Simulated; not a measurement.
Consider the redistribution: `C[O][GeH]` + `[AlH2][CH2]Cl` → `[GeH2]` + `C[O][AlH][CH2]Cl`.

Calculated with an electronic-structure code (gas phase, PBE0-D4/def2-TZVP geometries, no zero-point term in ΔE). CCSD(T)/CBS is the MP2 limit (def2-TZVPP, def2-QZVPP) plus CCSD(T) − MP2 in def2-TZVPP, frozen cores. Functionals use def2-TZVPP. For Ge outer-core shells are correlated without core-valence functions, which leaves a few kJ/mol of doubt a bond. Scalar relativity is left out up to krypton. One conformer a species, not always the lowest. Close contacts that the SMILES don't draw, and that count in the energies: Cl···Al 2.55 Å in `C[O][AlH][CH2]Cl`.

```
        level  ΔE (kJ/mol)
      ωB97M-V        -58.1
HF/def2-QZVPP        -65.0
```

What does CCSD(T)/CBS give? (Best estimate.)

The calculation gave: -55.2 kJ/mol. The listed levels differ from it by -2.9, -9.8 kJ/mol.

Largest T1 diagnostic among the species: 0.016.

In def2-TZVPP, CCSD(T) changes the Hartree–Fock value by +6.5 kJ/mol (the triples alone add +2.8 kJ/mol) and MP2 changes it by +9.5 kJ/mol. From PBE to PBE0 (25 % exact exchange), in def2-TZVPP and without D4, ΔE moves by −8.9 kJ/mol.

CCSD(T)/CBS has its own doubt, a few kJ/mol and more with outer-core shells, so smaller differences from it don't rank the levels.

Wall times of runs on species here (3 to 11 atoms): PBE0-D4/def2-TZVPP single point (4 runs), 0.55 to 3.2 s each on 2 to 4 threads; PBE0-D4/def2-TZVP vibrational analysis (3 runs), 3 to 74 s each on 2 threads. The processor was Arm Neoverse V1 (where recorded). Some hosts were shared, so the times are rough. The program was a development build.
